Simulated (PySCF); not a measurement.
Job file and geometry (Å, from GFN2-xTB) of an NMR shielding run on `Br[Si@](C[SiH3])(Cl)CBr`, C2H7Br2ClSi2, GIAO PBE0/pcSseg-1 NMR shielding, non-relativistic, gas phase (PySCF); density fitting, a coarse starting grid and PySCF grid level 2 are the driver's defaults:

```
$ OMP_NUM_THREADS=1 python probes_run.py task.json out

{"job": {"kind": "nmr", "xc": "PBE0", "basis": "pcSseg-1"}, "charge": 0, "multiplicity": 1}
Si     2.448331     0.053923    -0.198401
C      0.611959    -0.173569    -0.693821
Si    -0.640716     0.109474     0.687693
Cl    -0.466376     1.900802     1.592953
Br    -0.407787    -1.519560     2.199227
C     -2.443078    -0.112044     0.087755
Br    -2.813444     1.073370    -1.424165
H      2.732081    -0.786533     0.962597
H      2.661052     1.464729     0.123224
H      3.253932    -0.351184    -1.348341
H      0.391821     0.507467    -1.516344
H      0.483735    -1.181507    -1.091255
H     -3.170079     0.136939     0.857982
H     -2.642109    -1.122779    -0.261270
```

Question: What does the program print?

Answer: 
```
coarse grid: 61472 points
cycle   1  E = -6266.2964957607  dE = -1.946e+00  |g| = 1.030e+00  |ddm| = 3.699e+00
cycle   2  E = -6266.2962228570  dE =  2.729e-04  |g| = 6.240e-01  |ddm| = 9.049e-01
cycle   3  E = -6266.3458571159  dE = -4.963e-02  |g| = 1.976e-01  |ddm| = 6.870e-01
cycle   4  E = -6266.3553850306  dE = -9.528e-03  |g| = 4.762e-02  |ddm| = 2.297e-01
cycle   5  E = -6266.3557773658  dE = -3.923e-04  |g| = 1.245e-02  |ddm| = 4.832e-02
cycle   6  E = -6266.3558172162  dE = -3.985e-05  |g| = 2.284e-03  |ddm| = 1.373e-02
cycle   7  E = -6266.3558183913  dE = -1.175e-06  |g| = 7.008e-04  |ddm| = 2.633e-03
final grid: 121768 points
cycle   8  E = -6266.3558109177  dE = -6.348e-10  |g| = 8.311e-04  |ddm| = 2.307e-03
cycle   9  E = -6266.3558107978  dE =  1.199e-07  |g| = 1.066e-03  |ddm| = 2.085e-03
cycle  10  E = -6266.3558110757  dE = -2.779e-07  |g| = 1.236e-04  |ddm| = 1.183e-03
cycle  11  E = -6266.3558110788  dE = -3.130e-09  |g| = 1.103e-05  |ddm| = 1.333e-04
cycle  12  E = -6266.3558110788  dE = -1.819e-11  |g| = 5.182e-06  |ddm| = 1.718e-05
converged SCF energy = -6266.3558110788

GIAO shielding tensors (ppm)
atom      isotropic    diamagn.    paramagn.     s11        s22        s33       span
  0 Si     426.854     878.889    -452.035    409.799    412.239    458.523     48.724
  1 C      184.832     259.970     -75.138    167.636    185.009    201.850     34.214
  2 Si     310.846     875.972    -565.126    291.075    293.602    347.863     56.787
  3 Cl     890.460    1148.310    -257.849    813.980    876.364    981.037    167.058
  4 Br    2476.799    3125.796    -648.997   2182.986   2432.953   2814.457    631.470
  5 C      151.902     252.118    -100.216    130.997    148.274    176.436     45.438
  6 Br    2450.432    3122.160    -671.728   2124.606   2178.018   3048.671    924.065
  7 H       27.532      28.389      -0.857     22.647     28.240     31.708      9.061
  8 H       27.607      28.339      -0.732     23.237     26.927     32.657      9.420
  9 H       27.706      27.956      -0.251     23.695     25.036     34.385     10.690
 10 H       30.625      31.808      -1.184     23.672     30.949     37.253     13.581
 11 H       31.555      32.346      -0.791     26.871     29.349     38.444     11.573
 12 H       28.602      28.138       0.464     21.606     29.113     35.087     13.481
 13 H       28.796      29.766      -0.970     21.247     29.550     35.591     14.345
```

Relativistic effects, spin–orbit coupling among them, are left out; they matter for Br and for the light atoms bonded to it.

Size and cost of the density-fitted run: 223 basis functions, 97 s wall time on 1 thread of an Arm Neoverse N1, shared host; peak memory 1.1 GiB.
